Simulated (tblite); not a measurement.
Compound: C3H13NOSi3.
Atom-mapped SMILES: `[CH3:1][C:2](=[O:3])[Si@H:4]([NH2:5])[CH2:6][SiH2:7][SiH3:8]` (hydrogens: H9, H10, H11 on C1; H12 on Si4; H13, H14 on N5; H15, H16 on C6; H17, H18 on Si7; H19, H20, H21 on Si8)

Computed with GFN2-xTB (tblite), gas phase: L-BFGS steps from a force-field or distance-geometry start until the largest atomic force falls under 0.01 eV/Å.

Step 31: E = -685.4834 eV
```
atom  x, y, z in Å  |  force x, y, z in eV/Å
C1     -3.3633    1.1110    0.3169    0.014  -0.009   0.038
C2     -2.6568   -0.1725    0.6781   -0.024  -0.023  -0.078
O3     -3.0855   -0.9272    1.5207   -0.009   0.011   0.002
Si4    -1.0495   -0.5491   -0.3128    0.013   0.002   0.008
N5     -0.9222   -2.2598   -0.3893   -0.008  -0.014  -0.025
C6      0.5105    0.0727    0.5764    0.045   0.026   0.018
Si7     1.9460    0.5598   -0.5779   -0.021   0.028  -0.063
Si8     4.0444    0.3939    0.3687   -0.036   0.001  -0.013
H9     -3.5795    1.1058   -0.7504    0.009   0.007   0.068
H10    -2.6903    1.9417    0.5192    0.000   0.013  -0.026
H11    -4.2844    1.2408    0.8817    0.015  -0.033   0.014
H12    -1.2380    0.1405   -1.6034    0.033   0.007  -0.027
H13    -1.7560   -2.8246   -0.3722    0.039  -0.002  -0.020
H14    -0.1998   -2.6877   -0.9473   -0.074   0.011   0.057
H15     0.2746    0.9290    1.2079   -0.011   0.008  -0.007
H16     0.8413   -0.7135    1.2551   -0.003  -0.009   0.009
H17     1.6457    1.9228   -1.0476    0.008  -0.008  -0.037
H18     1.8685   -0.2964   -1.7761   -0.019   0.010   0.004
H19     4.5078   -0.9951    0.3901    0.036  -0.042   0.033
H20     4.1182    0.8813    1.7464   -0.003   0.005   0.057
H21     5.0596    1.1436   -0.3754   -0.002   0.013  -0.012
```

Step 32: E = -685.4846 eV
```
atom  x, y, z in Å  |  force x, y, z in eV/Å
C1     -3.3656    1.1110    0.3221    0.012   0.013   0.018
C2     -2.6580   -0.1726    0.6766   -0.053  -0.049  -0.056
O3     -3.0897   -0.9330    1.5132    0.009   0.017  -0.008
Si4    -1.0513   -0.5476   -0.3149    0.034   0.003   0.009
N5     -0.9253   -2.2578   -0.3914   -0.021   0.027   0.020
C6      0.5114    0.0726    0.5722    0.052   0.022  -0.004
Si7     1.9483    0.5610   -0.5811   -0.021   0.025  -0.067
Si8     4.0453    0.3936    0.3711   -0.043   0.001  -0.012
H9     -3.5882    1.1092   -0.7432    0.011  -0.009   0.027
H10    -2.6925    1.9421    0.5190    0.017   0.029  -0.007
H11    -4.2851    1.2414    0.8881    0.007  -0.038   0.042
H12    -1.2399    0.1363   -1.6078    0.029   0.021  -0.032
H13    -1.7574   -2.8231   -0.3701    0.013  -0.025  -0.023
H14    -0.1979   -2.6896   -0.9370   -0.038  -0.012   0.021
H15     0.2802    0.9291    1.2042   -0.027   0.018   0.006
H16     0.8396   -0.7157    1.2499    0.007  -0.003   0.006
H17     1.6516    1.9253   -1.0543    0.008  -0.032  -0.022
H18     1.8740   -0.2956   -1.7799   -0.021   0.015   0.012
H19     4.5121   -0.9943    0.3948    0.029  -0.042   0.032
H20     4.1180    0.8818    1.7488   -0.007   0.004   0.054
H21     5.0614    1.1429   -0.3716    0.002   0.018  -0.016
```

Step 33: E = -685.4857 eV
```
atom  x, y, z in Å  |  force x, y, z in eV/Å
C1     -3.3682    1.1115    0.3277    0.012   0.028  -0.004
C2     -2.6608   -0.1737    0.6738   -0.057  -0.055  -0.024
O3     -3.0941   -0.9386    1.5057    0.019   0.016  -0.020
Si4    -1.0529   -0.5459   -0.3174    0.041   0.028   0.003
N5     -0.9291   -2.2550   -0.3934   -0.003   0.008   0.031
C6      0.5130    0.0730    0.5676    0.039   0.013  -0.021
Si7     1.9507    0.5626   -0.5856   -0.012   0.012  -0.046
Si8     4.0459    0.3936    0.3733   -0.029  -0.003  -0.001
H9     -3.5971    1.1124   -0.7353    0.008  -0.019  -0.017
H10    -2.6946    1.9429    0.5190    0.027   0.034   0.012
H11    -4.2861    1.2421    0.8955    0.005  -0.040   0.068
H12    -1.2418    0.1334   -1.6128    0.029   0.027  -0.026
H13    -1.7583   -2.8231   -0.3679   -0.014  -0.033  -0.020
H14    -0.1962   -2.6928   -0.9258   -0.026  -0.009   0.011
H15     0.2853    0.9292    1.2007   -0.037   0.024   0.014
H16     0.8380   -0.7178    1.2442    0.019   0.006   0.000
H17     1.6574    1.9268   -1.0617    0.005  -0.035  -0.014
H18     1.8794   -0.2939   -1.7838   -0.023   0.008   0.005
H19     4.5175   -0.9940    0.4002    0.014  -0.024   0.029
H20     4.1184    0.8822    1.7524   -0.013  -0.002   0.031
H21     5.0647    1.1423   -0.3676   -0.006   0.015  -0.011
```

Step 34: E = -685.4867 eV
```
atom  x, y, z in Å  |  force x, y, z in eV/Å
C1     -3.3695    1.1122    0.3319    0.003   0.029  -0.017
C2     -2.6631   -0.1753    0.6703   -0.034  -0.035  -0.001
O3     -3.0970   -0.9430    1.4993    0.017   0.003  -0.022
Si4    -1.0529   -0.5440   -0.3188    0.032   0.019  -0.013
N5     -0.9319   -2.2532   -0.3938   -0.024   0.040   0.064
C6      0.5153    0.0737    0.5642    0.013   0.009  -0.023
Si7     1.9519    0.5642   -0.5901    0.009  -0.004  -0.012
Si8     4.0451    0.3932    0.3750   -0.005  -0.009   0.016
H9     -3.6036    1.1145   -0.7294    0.002  -0.019  -0.042
H10    -2.6956    1.9443    0.5191    0.027   0.025   0.025
H11    -4.2858    1.2407    0.9030    0.012  -0.033   0.073
H12    -1.2419    0.1304   -1.6173    0.030   0.031  -0.017
H13    -1.7597   -2.8223   -0.3672   -0.033  -0.038  -0.017
H14    -0.1961   -2.6938   -0.9169    0.021  -0.033  -0.022
H15     0.2887    0.9300    1.1977   -0.035   0.018   0.016
H16     0.8372   -0.7197    1.2401    0.030   0.024  -0.007
H17     1.6627    1.9279   -1.0675   -0.003  -0.025  -0.015
H18     1.8832   -0.2932   -1.7864   -0.026  -0.003  -0.011
H19     4.5213   -0.9946    0.4050   -0.002   0.004   0.025
H20     4.1174    0.8825    1.7557   -0.019  -0.011   0.001
H21     5.0653    1.1425   -0.3652   -0.016   0.008  -0.003
```

Task: Estimate the geometry and energy of step 35. (The exact step hangs on the optimiser's Hessian estimate; all steps are aligned on step 34, rigid shifts and turns removed.)

Result: E = -685.4875 eV, largest force 0.071 eV/Å
```
atom  x, y, z in Å  |  force x, y, z in eV/Å
C1     -3.3706    1.1132    0.3352   -0.001   0.017  -0.020
C2     -2.6652   -0.1768    0.6671   -0.001  -0.004   0.013
O3     -3.0990   -0.9468    1.4938    0.011  -0.006  -0.025
Si4    -1.0523   -0.5421   -0.3201    0.009   0.023  -0.025
N5     -0.9347   -2.2510   -0.3931    0.002  -0.002   0.047
C6      0.5176    0.0746    0.5615   -0.013   0.010  -0.019
Si7     1.9529    0.5654   -0.5941    0.026  -0.019   0.019
Si8     4.0440    0.3926    0.3767    0.019  -0.011   0.024
H9     -3.6087    1.1158   -0.7252   -0.004  -0.012  -0.043
H10    -2.6959    1.9459    0.5196    0.017   0.005   0.029
H11    -4.2849    1.2387    0.9106    0.024  -0.023   0.063
H12    -1.2410    0.1281   -1.6214    0.032   0.033  -0.005
H13    -1.7614   -2.8220   -0.3671   -0.032  -0.023  -0.013
H14    -0.1957   -2.6952   -0.9099    0.006  -0.016  -0.008
H15     0.2911    0.9312    1.1955   -0.028   0.006   0.012
H16     0.8371   -0.7207    1.2367    0.038   0.039  -0.012
H17     1.6672    1.9283   -1.0728   -0.010  -0.012  -0.017
H18     1.8856   -0.2927   -1.7886   -0.028  -0.013  -0.026
H19     4.5243   -0.9951    0.4096   -0.015   0.025   0.022
H20     4.1161    0.8825    1.7586   -0.023  -0.016  -0.021
H21     5.0648    1.1429   -0.3636   -0.027  -0.001   0.007
```

The energy changes by -0.0008 eV. The first-order estimate −F·Δx gives -0.0011 eV and the mean of the old and new forces, exact on a quadratic surface, -0.0008 eV. The step makes an angle of 74° with the force vector and moves no atom by more than 0.008 Å.

The cost below is that of the whole relaxation. Time: 8.4 s. Hardware: an Intel Xeon at 2.50 GHz with one thread, shared host with 64 logical CPUs at a one-minute load of 49.
